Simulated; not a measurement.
Reaction (cleavage of the Si–B bond): `B[SiH2]N[SiH3]` + `C=N` → `C=N[SiH2]N[SiH3]` + BH₃

Computed with an electronic-structure code on PBE0-D4/def2-TZVP structures; ΔE is electronic, products minus reactants. CBS: MP2 limit from def2 TZ/QZ plus the TZ coupled-cluster correction, frozen cores. This one scheme is used for every species. One conformer a species, not always the lowest.

`B[SiH2]N[SiH3]`:

```xyz
12

B     1.918   -1.468    0.939
Si    0.511   -0.820   -0.330
N    -0.167    0.707    0.129
Si   -1.669    1.403   -0.358
H     2.306   -2.598    0.872
H     2.443   -0.760    1.750
H     1.193   -0.784   -1.668
H    -0.613   -1.786   -0.474
H     0.455    1.314    0.644
H    -1.534    2.384   -1.473
H    -2.301    2.116    0.785
H    -2.543    0.293   -0.815
```

`C=N`:

```xyz
5

C     0.203    0.296   -0.154
N    -0.316   -0.322    0.815
H     0.160   -0.030   -1.200
H     0.739    1.226    0.041
H    -0.785   -1.171    0.498
```

`C=N[SiH2]N[SiH3]`:

Z-matrix (Å, degrees):
```
Si
N 1 1.745
N 1 1.716 2 111.7
H 1 1.492 2 110.4 3 120.0
H 1 1.483 2 106.0 3 -119.0
C 2 1.257 1 123.3 3 -122.0
Si 3 1.727 1 127.6 2 89.0
H 3 1.011 1 115.5 2 -80.7
H 6 1.103 2 124.1 1 0.0
H 6 1.097 2 120.6 1 180.0
H 7 1.488 3 111.4 1 127.7
H 7 1.489 3 112.4 1 -111.7
H 7 1.485 3 106.9 1 8.0
```

BH₃:

```xyz
4

B     0.000    0.000    0.000
H    -0.228   -0.531    1.044
H     1.124    0.090   -0.391
H    -0.896    0.441   -0.654
```

```tsv
species	CCSD(T)/CBS(def2) energy (Eh)
`B[SiH2]N[SiH3]`	-662.46710
`C=N`	-94.52360
`C=N[SiH2]N[SiH3]`	-730.46493
BH₃	-26.55200
```

Problem. Work out ΔE.

Solution. ΔE = (-730.46493) + (-26.55200) − (-662.46710) − (-94.52360) = -0.02623 Eh = -0.71 eV.

Largest T1 diagnostic among the species: 0.012.

The D4 term adds −0.05 eV with B3LYP and −0.03 eV with PBE0; it sums over pairs of atoms, weighted by their polarisabilities, and B3LYP, whose exchange is more repulsive, gets the larger term. At CCSD(T), def2-SVP lies +0.11 eV from the extrapolated value and def2-TZVPP +0.01 eV. From BLYP to BHLYP (50 % exact exchange), in def2-TZVPP and without D4, ΔE moves by −0.13 eV.

B3LYP here is the variant with VWN-RPA as its local correlation; programs differ in this.

Wall-clock times of runs on species here (4 to 13 atoms): PBE0-D4/def2-TZVPP single point (4 runs), 0.45 to 4.4 s each; CCSD(T)/def2-SVP single point (4 runs), 0.3 to 6 s each; PBE0-D4/def2-TZVP relaxation (4 runs), 2 to 82 s each; CCSD(T)/def2-TZVPP single point (4 runs), 0.85 s to 2.7 min each; PBE0-D4/def2-TZVP vibrational analysis (4 runs), 3.5 s to 3.5 min each. They ran on 2 to 4 threads of Arm Neoverse V1 or Intel Xeon Platinum 8175M (where recorded). Some hosts were shared, so the times are rough. The program was a development build.
